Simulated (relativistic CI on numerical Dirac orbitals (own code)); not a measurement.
## Radial parameters of Ra34+

Computed by Dirac-Coulomb-Breit CI, separate exchange-only KLI orbitals for each configuration, QED by a radiative potential, unscaled Slater integrals (own radial code, finite nucleus).

Slater integrals F^k, G^k are unscaled and averaged over j, outside the closed core [Ar] 3d10 4p6 4d10; ζ comes from projecting the Hamiltonian with its Breit term on Σ l·s of the shell.

- 4s2.4f8: F^2(4f,4f) = 304670, F^4(4f,4f) = 198550, F^6(4f,4f) = 145180, ζ(4f) = 22334 cm⁻¹; <r>(4f) = 0.344, <r^2>(4f) = 0.1357 (bohr units).
- 4s2.4f7.5s: F^2(4f,4f) = 307220, F^4(4f,4f) = 200320, F^6(4f,4f) = 146510, ζ(4f) = 22757, G^3(4f,5s) = 41825 cm⁻¹; <r>(4f) = 0.3416, <r^2>(4f) = 0.1337, <r>(5s) = 0.6169, <r^2>(5s) = 0.4244 (bohr units).
- 4s2.4f6.5s2: F^2(4f,4f) = 309940, F^4(4f,4f) = 202200, F^6(4f,4f) = 147930, ζ(4f) = 23183 cm⁻¹; <r>(4f) = 0.3391, <r^2>(4f) = 0.1317 (bohr units).

Averages of the first 6 configurations, taken without configuration mixing, which lowers the lowest level and can move excited configurations by several eV; other configurations of the list can lie among them:

```
Configuration  Parity  States  Average energy above the lowest level (eV)
      4s2.4f8    even    3003                                        37.5
   4s2.4f7.5s     odd    6864                                       254.9
  4s2.4f6.5s2    even    3003                                       485.5
       4s.4f9     odd    4004                                       974.5
         4f10    even    1001                                      1914.6
       4f9.5s     odd    4004                                      2133.7
```

The run behind this took 1.5 s on one thread (processor not recorded).
